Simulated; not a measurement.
Question: All-electron atom: Hs3+ in [Rn] 5f14 6d4 7s1. Method: Dirac Kohn-Sham, PBE, spin-unpolarised, spherical densities, point nucleus; open shells are shared between the two j in proportion to 2j + 1; computed with a radial shooting solver on a logarithmic mesh with Libxc functionals. Some entries of the table are withheld. Estimate them.

orbital,occ.,eigenvalue (eV),<r> (bohr)
1s1/2,2,-174528.8,0.01044
2s1/2,2,-34863.45,0.04296
2p1/2,2,-33734.17,0.03382
2p3/2,4,-24867.11,0.04655
3s1/2,2,-9256.070,0.1134
3p1/2,2,-8754.207,0.1055
3p3/2,4,-6627.092,0.1282
3d3/2,4,-5907.393,0.1095
3d5/2,6,-5529.298,0.1158
4s1/2,2,-2605.094,0.2439
4p1/2,2,-2371.217,(1)
4p3/2,4,-1774.275,(2)
4d3/2,4,-1428.279,0.2742
4d5/2,6,-1328.718,0.2856
4f5/2,6,-873.5988,0.2655
4f7/2,8,-844.7773,0.2709
5s1/2,2,-669.3914,0.4868
5p1/2,2,-569.1116,0.4978
5p3/2,4,-403.7501,0.5825
5d3/2,4,-262.8029,0.6226
5d5/2,6,-239.0649,0.6491
6s1/2,2,-136.4304,1.023
6p1/2,2,-102.9804,1.107
5f5/2,6,-76.5651,0.7916
5f7/2,8,-72.0671,0.8118
6p3/2,4,-71.8507,1.344
6d3/2,1.6,-35.4583,(3)
7s1/2,1,-33.4959,2.375
6d5/2,2.4,-32.9558,(4)
7p1/2,0,-25.6335,2.728
7p3/2,0,-20.9702,3.226

Answer: 
(1) 4p1/2 <r> (bohr): 0.2403
(2) 4p3/2 <r> (bohr): 0.2822
(3) 6d3/2 <r> (bohr): 1.755
(4) 6d5/2 <r> (bohr): 1.852

Cost: the run behind this took 0.27 s of wall time on one thread (processor not recorded).
